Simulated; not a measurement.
`F[SiH2][SnH3]` + `OC(F)(F)F` → `FC(F)(F)[O][SnH3]` + `F[SiH3]` at 700 K and 1 bar (cleavage of the Sn–Si bond).

Computed with an electronic-structure code on PBE0-D4/def2-TZVP structures; ΔE is electronic, products minus reactants. CCSD(T)/CBS is the MP2 limit (def2-TZVPP, def2-QZVPP) plus CCSD(T) − MP2 in def2-TZVPP, frozen cores. This one scheme is used for every species. Elements past krypton have def2 core potentials. For Sn outer-core shells are correlated without core-valence functions, which leaves a few kJ/mol of doubt a bond. Each species was taken in one conformer, which may not be the lowest.

```json
{"species": "`F[SiH2][SnH3]`", "CCSD(T)/CBS energy (Eh)": "-605.93962", "H − E (kJ/mol)": "172.3", "S (J/(mol·K))": "439.4"}
{"species": "`OC(F)(F)F`", "CCSD(T)/CBS energy (Eh)": "-413.21409", "H − E (kJ/mol)": "127.1", "S (J/(mol·K))": "364.8"}
{"species": "`FC(F)(F)[O][SnH3]`", "CCSD(T)/CBS energy (Eh)": "-628.44046", "H − E (kJ/mol)": "183.0", "S (J/(mol·K))": "497.2"}
{"species": "`F[SiH3]`", "CCSD(T)/CBS energy (Eh)": "-390.72345", "H − E (kJ/mol)": "108.4", "S (J/(mol·K))": "291.4"}
```

H − E and S are ideal-gas, rigid-rotor, harmonic terms from PBE0-D4/def2-TZVP, for one conformer and one mirror image of each species. 1 Eh = 2625.50 kJ/mol, R = 8.31446 J/(mol·K).

Q: By hand: ΔE, ΔH, ΔS and ΔG.

A: ΔE = (-628.44046) + (-390.72345) − (-605.93962) − (-413.21409) = -0.01020 Eh = -26.8 kJ/mol. Δ(H − E) = 183.0 + 108.4 − 172.3 − 127.1 = -8.0, so ΔH = -34.8 kJ/mol. ΔS = 497.2 + 291.4 − 439.4 − 364.8 = -15.6 J/(mol·K). ΔG = -34.8 − 700 × (-15.6)/1000 = -23.9 kJ/mol.

Q: By hand: the equilibrium constant, and the temperature at which ΔG would vanish if ΔH and ΔS stayed fixed.

A: log₁₀ K = −ΔG/(RT ln 10) = 1.8. ΔG = 0 at ΔH/ΔS = 2231 K, though so small a ΔS makes that figure unsure.

ΔH outweighs TΔS. A doubt of 5 kJ/mol in ΔE shifts log₁₀ K by 0.4 here. Other conformers and mirror images would add mixing entropy, several J/(mol·K) or more a flexible species. Modes under 60 cm⁻¹, often nearly free rotors, make the harmonic entropy too high. These are equilibria of isolated gas molecules and say nothing of rates. Largest T1 diagnostic: 0.013 (customary marks: 0.02 for closed shells, 0.045 for open ones).

Wall-clock times of runs on species here (5 to 9 atoms): PBE0-D4/def2-TZVPP single point (4 runs), 0.55 to 3.5 s each on 2 to 4 threads; CCSD(T)/def2-QZVPP single point, 13 s on 2 threads; MP2/def2-QZVPP single point (3 runs), 11 to 22 s each on 2 to 4 threads; PBE0-D4/def2-TZVP relaxation (4 runs), 2.8 to 47 s each on 2 to 4 threads; CCSD(T)/def2-TZVPP single point (4 runs), 1.4 s to 6.6 min each on 2 to 4 threads; PBE0-D4/def2-TZVP vibrational analysis (4 runs), 7.5 s to 2.8 min each on 2 to 4 threads. The processor was Arm Neoverse V1 (where recorded). Some hosts were shared, and the program was a development build.
